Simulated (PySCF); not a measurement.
Isomers of C6H12O side by side.

PySCF, wB97X-D/def2-SVPD, density fitting, gas phase; each molecule at its own PBE0-D3(BJ)/def2-SVP geometry, one conformer. Singlet excitations by full TDDFT with frozen cores, triplets by Tamm–Dancoff TDDFT and ionisation energies by ΔSCF, from the lowest of the holes tried. 

Torsions of the conformers computed, which needn't be the lowest (atom-mapped SMILES):
- `[CH3:1]/[CH:2]=[C:3](/[CH3:4])[CH2:5][O:6][CH3:7]`: C2–C3–C5–O6 -125°, C3–C5–O6–C7 69°
- `[CH3:1][CH2:2][CH2:3][CH2:4][C:5]([CH3:6])=[O:7]`: C1–C2–C3–C4 180°, C2–C3–C4–C5 180°, C3–C4–C5–C6 180°
- `[CH3:1][CH2:2][CH2:3][CH2:4][CH2:5][CH:6]=[O:7]`: C1–C2–C3–C4 179°, C2–C3–C4–C5 180°, C3–C4–C5–C6 179°, C4–C5–C6–O7 -1°
- `[CH3:1][CH2:2][C@@H:3]([CH3:4])[C:5]([CH3:6])=[O:7]`: C1–C2–C3–C4 174°, C2–C3–C5–C6 144°
- `[CH3:1][O:2]/[CH:3]=[CH:4]\[CH:5]([CH3:6])[CH3:7]`: C1–O2–C3–C4 -171°, C3–C4–C5–C6 119°
- `[CH3:1][O:2]/[CH:3]=[CH:4]/[CH:5]([CH3:6])[CH3:7]`: C1–O2–C3–C4 0°, C3–C4–C5–C6 -118°
- `[CH3:1]/[CH:2]=[C:3](\[CH3:4])[CH2:5][O:6][CH3:7]`: C2–C3–C5–O6 -127°, C3–C5–O6–C7 69°
- `[CH3:1][C:2](=[O:3])[CH2:4][CH:5]([CH3:6])[CH3:7]`: C1–C2–C4–C5 -165°, C2–C4–C5–C6 69°
- `[CH2:1]=[CH:2][O:3][CH2:4][CH2:5][CH2:6][CH3:7]`: C1–C2–O3–C4 0°, C2–O3–C4–C5 -179°, O3–C4–C5–C6 180°, C4–C5–C6–C7 180°

The conformers of `OC1CCCCC1` aren't listed.

Reference: `C/C=C(/C)COC`, with HOMO energy -8.76 eV, LUMO energy 2.12 eV, lowest singlet excitation 6.86 eV, lowest triplet excitation 4.33 eV, mean polarisability 80.1 au and vertical ionisation energy 8.93 eV.

Changes against it:

```
         molecule  Δ electronic energy (kcal/mol)  Δ HOMO energy (eV)  Δ LUMO energy (eV)  Δ lowest singlet excitation (eV)  Δ lowest triplet excitation (eV)  Δ mean polarisability (au)  Δ vertical ionisation energy (eV)
         CCCCCC=O                           -21.5               -0.63               -0.89                             -2.46                             -0.49                        -2.5                              +0.95
CC[C@@H](C)C(C)=O                           -28.3               -0.31               -0.72                             -2.42                             -0.41                        -4.1                              +0.40
     CO/C=C/C(C)C                            -3.3               +0.53               +0.22                             -0.25                             +0.12                        +0.9                              -0.52
     C/C=C(\C)COC                            -0.9               -0.01               +0.02                             +0.08                             +0.03                        +0.3                               0.00
        C1CCCOCC1                           -18.7               -0.32               +0.26                             +0.52                             +2.94                        -6.0                              +0.41
     CC(=O)CC(C)C                           -29.2               -0.40               -0.70                             -2.34                             -0.34                        -3.5                              +0.52
         C=COCCCC                            -4.1               +0.21               +0.27                             -0.06                             +0.20                        +0.4                              -0.05
```

Rows whose labels were lost:

```
row  Δ electronic energy (kcal/mol)  Δ HOMO energy (eV)  Δ LUMO energy (eV)  Δ lowest singlet excitation (eV)  Δ lowest triplet excitation (eV)  Δ mean polarisability (au)  Δ vertical ionisation energy (eV)
  P                            -1.7               +0.68               +0.22                             -0.55                             -0.10                        +2.8                              -0.67
  Q                           -33.5               -0.77               +0.25                             +0.45                             +2.77                        -5.9                              +0.88
  R                           -28.8               -0.40               -0.66                             -2.33                             -0.34                        -2.9                              +0.55
```

Task: Which row belongs to which of `CCCCC(C)=O`, `CO/C=C\C(C)C` and `OC1CCCCC1`?

Result: P = `CO/C=C\C(C)C`, Q = `OC1CCCCC1` and R = `CCCCC(C)=O`. P and Q are told apart most clearly by the electronic energy (-1.7 against -33.5 kcal/mol); P and R are told apart most clearly by the electronic energy (-1.7 against -28.8 kcal/mol); Q and R are told apart most clearly by the lowest triplet excitation (+2.77 against -0.34 eV); P comes close to the labelled row of `CO/C=C/C(C)C` in every column; R comes close to the labelled row of `CC(=O)CC(C)C` in every column.

Task: Which row has the smallest HOMO–LUMO gap and which the largest, and does the HOMO or the LUMO shift more there?

Result: Smallest, counted from the reference: P, -0.46 eV (HOMO +0.68, LUMO +0.22), the larger shift being that of the HOMO. Largest: Q, +1.02 eV (HOMO -0.77, LUMO +0.25), the larger shift being that of the HOMO.

Task: Fit a straight line for the change of the LUMO energy against that of the lowest singlet excitation over the labelled rows, and test it on P, Q and R.

Result: Over the 7 labelled rows the slope is 0.378 eV/eV, the intercept +0.15 eV, r = 0.97 and the standard error 0.14 eV. P: predicted -0.05, computed +0.22 eV; Q: predicted +0.32, computed +0.25 eV; R: predicted -0.73, computed -0.66 eV. The mean miss is 0.14 eV, against 0.45 eV for guessing the labelled rows' mean: the line carries over to these rows.

Note: wB97X-D ran without an empirical dispersion term, which enters the total energy and its gradient alone.

Run times: 11 timed runs behind this (TDDFT wB97X-D/def2-SVPD; inputs of 19 atoms) needed 62 s to 2.8 min of wall time each (median 1.7 min), on one thread (processor not recorded).
